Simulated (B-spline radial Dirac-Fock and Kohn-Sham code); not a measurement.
## Elastic scattering of 89.1 eV electrons by the Fl atom

These are calculated numbers from a radial B-spline solver; the model is relativistic (Dirac) partial waves in the static field of the Dirac-Fock atom with Furness-McCarthy exchange, without polarisation or absorption potentials. Below a few hundred eV the neglected polarisation potential matters, most of all at small angles.

```csv
θ (°),dσ/dΩ (a₀²/sr),Sherman function
0,123,0.000
0.5,123,0.000
1,123,0.000
2,121,0.001
4,116,0.002
8,96.4,0.006
12,74.3,0.013
16,54.3,0.025
24,24.8,0.069
32,8.24,0.171
45,1.65,0.147
60,2.23,-0.230
75,0.327,-0.897
90,0.824,0.077
105,0.612,0.046
120,0.326,-0.549
135,0.701,-0.227
150,0.0391,0.409
165,2.94,0.025
180,6.16,0.000
```

Problem. What integrated cross sections go with this distribution?

Solution. The total elastic cross section is 50.2 a₀², the first transport cross section 12.3 a₀² and the second, weighted with (3/2) sin²θ, 16.3 a₀². The mean deflection is ⟨1 − cos θ⟩ = 0.245, and 9.1 % of the collisions scatter beyond 90°.

On this grid of angles the cross section has minima near 45°, 75°, 120°, 150°, from interference among the few low partial waves with large phase shifts.

Phase shifts modulo π (rad) for κ = −1 to −5: -1.459, -1.284, -1.135, 1.440, -1.465.
